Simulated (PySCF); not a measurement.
C₅H₁₃O₂Si (SMILES [CH2][SiH](OCC)OCC), doublet, at a GFN2-xTB geometry. Base run: MP2/STO-3G (PySCF).

The PySCF input:
```python
from pyscf import gto, scf, mp

mol = gto.M(
    atom='''
C    -0.53608428    1.59741379   -1.87181813
Si   -0.11736644    0.93842841   -0.19522785
O    -1.02666715   -0.32203766    0.28778781
C    -2.41092301   -0.38594724    0.47464053
C    -2.77010341   -1.68109296    1.18858523
O     1.39656078    0.40061828   -0.35698788
C     2.18225323   -0.31463439    0.55532344
C     3.41189024   -0.86119726   -0.15467503
H    -1.55459834    1.74297786   -2.18475740
H     0.20253785    1.99901246   -2.53971618
H    -0.21631307    1.97910820    0.84676853
H    -2.74746741    0.47723964    1.06235511
H    -2.90876859   -0.34147202   -0.50223419
H    -2.43112153   -2.53190431    0.60340964
H    -2.28593384   -1.71538195    2.16122715
H    -3.84634796   -1.74637247    1.32358646
H     1.59647846   -1.13416246    0.98600211
H     2.48284490    0.35561608    1.37104260
H     3.98671879   -0.04329834   -0.58115987
H     3.10858626   -1.52598692   -0.95896810
H     4.03516911   -1.40927045    0.54689807
''',
    basis='sto-3g',
    spin=1,
    verbose=5,
)

mf = scf.UHF(mol)
mf.kernel()

pt = mp.MP2(mf)
pt.kernel()
print('E(MP2) = %.10f' % pt.e_tot)
mf.analyze()
```

Each row names what was changed in the base input (with any setting that the change needs).

```csv
change,ΔE vs base (kcal/mol),SCF-reference <S^2>,SCF cycles,SCF-reference dipole (D)
base,0.000,0.766,11,1.17
charge = 0; multiplicity = 6,433.0,8.773,20,1.76
charge = 0; multiplicity = 4,214.9,3.772,20,2.47
charge = 1; multiplicity = 1,158.6,0.000,12,-
charge = 1; multiplicity = 3,136.3,2.028,19,-
charge = 2; multiplicity = 2,415.7,0.757,23,-
charge = -1; multiplicity = 1,144.3,0.000,9,-
```

Open shells are given as the SCF converged; they aren't shown to be the lowest states, and a large step between rows can be another state.

All states are at the same geometry, so the differences are vertical. Another spin state of an ion may lie lower. Anions depend strongly on diffuse functions, and one that lies above the neutral species isn't bound at this level. A row whose <S^2> is well above S(S+1) is a mixture of spin states.
